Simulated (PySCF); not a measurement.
Ga(H)(OH)2(OH2) (GaH₅O₃), SMILES O.[OH][GaH][OH] (of its parts, which are bonded in the computed structure), neutral, multiplicity 1.

Geometry: PBE0-D3(BJ)/def2-SVP. The structure was generated by enumeration; whether it is a known compound was not checked. Other conformers were not sampled.

Two levels are set side by side: PBE/def2-TZVP (PySCF) and B3LYP/def2-TZVP (PySCF). Same geometry, gas phase. Differences are taken from unrounded values.

| quantity | B3LYP | PBE | PBE minus B3LYP |
|---|---|---|---|
| orbital gap (eV) | 7.89 | 5.94 | -1.95 |
| highest occupied level (eV) | -7.97 | -6.55 | 1.42 |
| lowest empty level (eV) | -0.08 | -0.61 | -0.53 |
| dipole moment (D) | 0.97 | 0.85 | -0.12 |
| mean polarisability (bohr³) | 41.3 | 43.6 | 2.3 |

PBE's occupied levels lie high since its potential decays too fast outside the molecule; exact exchange lowers them and widens the gap. Loosely held outer electrons make PBE densities more polarisable. Differences between two approximate levels are no errors against the true value.

Rough cost on one machine, each run with all the roots and properties that it gave: B3LYP against PBE within a factor of 2.
